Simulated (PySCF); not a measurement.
**Two-component Hartree-Fock for Rf(75+) (rutherfordium, charge +75)**

Start: [Ar] 3d10 4s1; 4s1/2 filled at m_j = +1/2. Calculated with PySCF 2.14 in an uncontracted even-tempered set (15 s from 16 bohr⁻², ratio 2.8; 14 p from 21 bohr⁻², ratio 2.8; 8 d from 38 bohr⁻², ratio 2.8; 4 f from 81 bohr⁻², ratio 3): generalised Hartree-Fock with the X2C-1e Hamiltonian and a Gaussian nucleus; one run each with spin-orbit coupling (SO) switched off, then screened by Boettger's factors.

```
spinor shell  electrons  ε, spin-free (eV)  ε, screened SO (eV)  weight of nominal j (screened SO)  rms radius, screened SO (bohr)
       1s1/2          2          -163367.9            -163199.2                              1.000                          0.0125
       2s1/2          2           -36522.9             -36471.8                              1.000                          0.0507
       2p1/2          2           -30022.0             -35506.0                              1.000                          0.0419
       2p3/2          4           -30022.0             -28289.9                              1.000                          0.0531
       3s1/2          2           -13261.3             -13247.2                              1.000                           0.129
       3p1/2          2           -11460.3             -12824.0                              1.000                           0.121
       3p3/2          4           -11460.3             -11013.7                              1.000                           0.141
       3d3/2          4           -10200.6             -10405.9                              1.000                           0.121
       3d5/2          6           -10200.6             -10062.1                              1.000                           0.126
       4s1/2          1            -6530.6              -6527.4                              1.000                           0.265
```

| quantity | spin-free | screened SO |
| --- | --- | --- |
| E (hartree) | -32896.19938 | -33092.26369 |
| M_J | 1/2 | 1/2 |
| ⟨J²⟩ | 0.750 | 0.750 |
| ⟨L²⟩ | 0.000 | 0.314 |
| ⟨S²⟩ | 0.750 | 1.065 |

Each row is a mean over spinors that exchange with the open shell spreads, by up to 11.378 eV (1s1/2).

Breit and QED terms are absent; they matter most for the inner s and p1/2 levels.

Densities and radii are taken from the X2C orbitals without a picture-change correction, which distorts them close to the nucleus.

Without spin-orbit coupling the j labels of p, d and f shells carry no meaning; the spin-free column gives the mean over the occupied spinors of each nl shell.
